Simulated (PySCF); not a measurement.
# Electron correlation in At (astatine, neutral)

[Xe] 4f14 5d10 6s2 6p4 7s1, high-spin 4P determinant (an excited configuration). All numbers are calculated (PySCF 2.14, the spin-free X2C one-electron Hamiltonian (Gaussian nucleus), in aug-cc-pVQZ-DK3 (10s9p7d4f2g, 118 functions)). Frozen: [Xe] 4f14 5d10; 7 electrons correlated.

```json
{"level": "CCSD", "correlation energy (mhartree)": "-111.82"}
{"level": "(T)", "correlation energy (mhartree)": "-4.13"}
{"level": "CCSD(T)", "correlation energy (mhartree)": "-115.95"}
```

Diagnostics: T1 = 0.015, D1 = 0.0498, largest double amplitude 0.040.

Spin-orbit coupling is strong in this species (close to jj coupling), so the high-spin LS determinant is a model state, not a physical level. The outer electron is Rydberg-like, and this basis confines it to a smaller radius and binds it less than a complete one would.

Cost of the coupled-cluster step: of the order of 28 core-seconds, for 7 correlated electrons.

Spin-orbit coupling is strong in this species, so the high-spin LS determinant is a model state.
